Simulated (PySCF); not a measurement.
Spectrum to structure. Method used: PySCF, TDDFT wB97X-D/def2-SVPD, vertical, gas phase, core orbitals frozen in the response. Geometries: GFN2-xTB, one conformer each. Ions are computed without counter-ions or solvent.

| state | λ (nm) | f |
| --- | --- | --- |
| S1 | 342.8 | 0.032 |
| S2 | 260.3 | 0.439 |
| S3 | 245.9 | 0.0000 |
| S4 | 195.2 | 0.0000 |
| S5 | 194.9 | 0.0003 |
| S6 | 182.1 | 0.017 |
| S7 | 181.7 | 0.122 |
| S8 | 167.6 | 0.407 |

Triplets computed (Tamm–Dancoff): 2.51, 2.60, 4.68 eV.

Orbital energies (eV): HOMO-3 -18.32, HOMO-2 -17.11, HOMO-1 -15.30, HOMO -15.07, LUMO -7.20, LUMO+1 -3.92, LUMO+2 -3.01.

Question: Which structure fits? All have the formula [C7H6F]+.
A. `[CH2+]c1cccc(F)c1`
B. `C#C[C+]1CCC=C1F`
C. `[CH2+]c1ccc(F)cc1`

Answer: C. Its S1, at 3.62 eV, is the highest among the candidates; the nearest of the others has S1 at 3.21 eV. S1 is HOMO→LUMO (99%). Löwdin shares by element: HOMO carbon 83% or more (atoms not listed hold the other 17%); LUMO carbon 70% or more (atoms not listed hold the other 30%). At the same level the other candidates give, for their lowest levels:
- `[CH2+]c1cccc(F)c1`: 421 nm (f 0.034); 264 nm (f 0.347); 247 nm (f 0.000); 224 nm (f 0.000); 199 nm (f 0.000); T1 1.80 eV; HOMO -14.56, LUMO -7.53 eV
- `C#C[C+]1CCC=C1F`: 387 nm (f 0.000); 309 nm (f 0.400); 231 nm (f 0.039); 217 nm (f 0.001); 208 nm (f 0.001); T1 2.12 eV; HOMO -14.79, LUMO -7.22 eV

Time and hardware: 3 timed runs behind this (TDDFT wB97X-D/def2-SVPD; inputs of 14 atoms) needed 36 to 67 s of wall time each, on one thread of AMD EPYC (where recorded). Some hosts were shared, so the times are rough.
